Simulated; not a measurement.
# A basis-limit estimate, worked out

An elementary step of CH8OSi2, closed shell (CH₄Si ([CH3][SiH]) + SiH₄O ([OH][SiH3]) → CH₈OSi₂ ([CH3][SiH2][O][SiH3]); bonds formed: Si1–H3; dative contacts that become bonds: Si1–O4; bonds broken: H3–O4). “Start” is the structure reached by relaxing down from the saddle towards the reactants; PBE0-D4/def2-TZVP structures. The saddle:

Si1  (1.311, -0.910, 0.015)
C2  (1.519, 0.957, 0.127)
H3  (0.090, -1.636, -0.856)
O4  (-0.590, -1.177, 0.022)
Si5  (-1.903, -0.179, -0.237)
H6  (1.661, -1.393, 1.394)
H7  (2.584, 1.183, 0.242)
H8  (1.004, 1.367, 1.001)
H9  (1.168, 1.469, -0.771)
H10  (-1.704, 0.593, -1.491)
H11  (-2.026, 0.751, 0.910)
H12  (-3.114, -1.025, -0.357)
(Å)

Basis: def2-TZVPP and def2-QZVPP; cores frozen in the correlated methods.

Energies in eV:

| quantity | saddle | start |
| --- | --- | --- |
| Hartree–Fock, triple zeta (X = 3) | -18919.08561 | -18920.33743 |
| Hartree–Fock, quadruple zeta (X = 4) | -18919.74972 | -18920.99221 |
| MP2 correlation, X = 3 | -18.91559 | -18.34576 |
| MP2 correlation, X = 4 | -20.25885 | -19.68495 |
| CCSD(T) correlation, X = 3 | -21.04563 | -20.57331 |

Problem. Work out the barrier at the basis limit: extrapolate Hartree–Fock as E(X) = E∞ + A exp(−7.88 √X) and the MP2 correlation as E(X) = E∞ + B X^−2.97 (the exponents that Neese and Valeev fitted for def2-TZVPP and QZVPP), then add CCSD(T) − MP2 in triple zeta.

Solution. Each step is linear, so take the differences first (saddle − start): Hartree–Fock 1.25182 (X = 3) and 1.24249 (X = 4); MP2 correlation -0.56983 and -0.57390; CCSD(T) correlation -0.47232.
Two points give E∞ = E(4) + w [E(4) − E(3)], with w = 1/(exp(7.88 (2 − √3)) − 1) = 0.1377 for Hartree–Fock and w = 1/((4/3)^2.97 − 1) = 0.7407 for the correlation.
Hartree–Fock: 1.24249 + 0.1377 × (-0.00933) = 1.2412 eV.
MP2 correlation: -0.57390 + 0.7407 × (-0.00407) = -0.5769 eV.
CCSD(T) − MP2: -0.47232 − (-0.56983) = 0.0975 eV.
Sum: 1.2412 + (-0.5769) + 0.0975 = 0.7618 eV, or 17.57 kcal/mol. Plain CCSD(T) in triple zeta gives 0.7795 eV, so the larger basis shifts the result by -0.0177 eV.

No T1 diagnostic of these runs exceeds 0.014. The restricted Hartree–Fock reference is unstable towards an unrestricted one at one or more of these structures.

Losses and insertions of silylenes and their heavier kin drive the gas-phase chemistry of silicon and germanium vapour deposition.

Labels in which every atom is bracketed show which atoms are joined, not bond orders.

For scale, one of the runs: CCSD(T)/def2-TZVPP, 258 basis functions, launched by `dft run in.yaml --threads 4 --pin off --events-out ev --progress --plain --max-ram 9574MiB`. Hardware: 4 CPU threads of an AMD EPYC, shared host. Wall time 4.4 min; peak host memory 5.6 GiB.
